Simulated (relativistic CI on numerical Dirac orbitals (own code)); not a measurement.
## Th⁷⁰⁺: sensitivity of the levels to the model

Base calculation: Dirac-Coulomb-Breit CI, KLI orbitals optimised for each configuration, model QED, unscaled Slater integrals.

Configuration list (outside the closed core [Ne]): 3s2 3p6 3d2, 3s2 3p5 3d3, 3s 3p6 3d3, 3s2 3p6 3d 4s, 3s2 3p6 3d 4p, 3s2 3p6 3d 4d, 3s2 3p5 3d2 4s, 3s2 3p6 3d 4f, 3s2 3p5 3d2 4p, 3s2 3p5 3d2 4d, 3s2 3p6 4s2, 3p6 3d4, 3p5 3d5, 3p5 3d4 4s. Double excitations out of closed p, d and f shells are left out; levels of such configurations are missing from the list, as are those of other unlisted configurations, and high levels can miss mixing partners. These lack a partner that the ground configuration has and come out too high: 3s2 3p5 3d2 4p, 3s2 3p5 3d2 4d.

Variants: (1) valence Slater integrals scaled by 0.9; (2) configuration mixing switched off; (3) only the first 3 configurations. Shifts of the energy above 3s2 3p6 3d2 3F_2, in eV, for the lowest level and the first level of each name with at least 55 % of one term (blank where a level changes its place among those of its configuration and J or its character, or is not in the variant):

| Level | Base | Δ(1) | Δ(2) | Δ(3) |
| --- | --- | --- | --- | --- |
| 3s2 3p6 3d2 3F_2 | 0.000 | 0.000 | 0.000 | 0.000 |
| 3s2 3p6 3d2 3P_0 | 32.339 | -2.940 | +0.296 | +0.180 |
| 3s2 3p6 3d2 3F_3 | 184.498 | +0.454 | -0.116 | -0.039 |
| 3s2 3p6 3d2 1G_4 | 202.427 | -1.430 | -0.038 | -0.050 |
| 3s2 3p6 3d2 3P_1 | 205.390 | -1.396 | +0.339 | -0.010 |
| 3s2 3p6 3d2 3F_4 | 379.268 | -0.147 | -0.098 | -0.068 |
| 3s2 3p6 3d2 1S_0 | 423.204 | -4.209 | +0.171 | +0.169 |
| 3s2 3p5 3d3 3I°_7 | 732.540 | +1.168 | -0.654 | -0.415 |
| 3s2 3p5 3d3 3P°_1 | 736.162 |  | -0.618 | -0.379 |

At this charge energies of transitions that change n are usually good to better than 1 %, and those within a shell (Δn = 0) to a few per cent.

Ionisation energy from the two ground configurations alone: base 8545.33 eV. The NIST ASD value (theoretical) is 8550 eV.

LS names give the leading component of a level, which can be under half, so a name can repeat, a term be missing and a line seem to break the LS rules.

Time and hardware: 4 timed runs behind this took 0.29 to 1.6 s of wall time each, on one thread of Arm Neoverse N1. The hosts were shared, so the times are rough.
